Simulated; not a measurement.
Values are calculated unless marked as measured or tabulated.
Valence configurations of Lr+ (all share [Rn]). Level of theory: Dirac Kohn-Sham, LDA (Slater exchange, Perdew-Wang correlation), spin-unpolarised, spherical densities, point nucleus; open shells fill j = l - 1/2 first (a radial shooting solver on a logarithmic mesh with Libxc functionals). Energies are relative to 5f14 7s2; eigenvalues in eV.

valence,E (eV),e(5f5/2),e(5f7/2),e(6d3/2),e(7p1/2),e(7s1/2)
5f14 7s2,0.000,-21.099,-18.439,-,-,-11.768
5f14 7s1.5 7p0.5,2.212,-21.711,-19.049,-,-7.678,-12.127
5f14 6d1 7s1,2.993,-19.648,-16.993,-8.049,-,-11.173
5f14 7s1 7p1,4.450,-22.309,-19.647,-,-7.965,-12.471
5f14 6d2,6.227,-18.414,-15.761,-7.318,-,-
5f13.5 7s2 7p0.5,6.309,-25.041,-22.321,-,-8.132,-12.833
5f14 7p2,9.015,-23.466,-20.801,-,-8.493,-
5f13 6d2 7p1,18.203,-25.628,-22.859,-10.186,-7.959,-
5f12.5 6d1 7s2 7p0.5,19.832,-30.092,-27.261,-11.939,-8.520,-13.496
5f12 6d2 7s2,26.123,-31.138,-28.254,-11.576,-,-13.106

NIST lists [Rn] 5f14 7s2 as the ground configuration; this level of theory agrees among the configurations tried. The energies are those of spherical spin-averaged densities, not of single terms.

Cost: 10 timed runs behind this took 0.2 to 0.23 s of wall time each (median 0.22 s), on one thread of Arm Neoverse V2. The hosts were shared with other jobs.
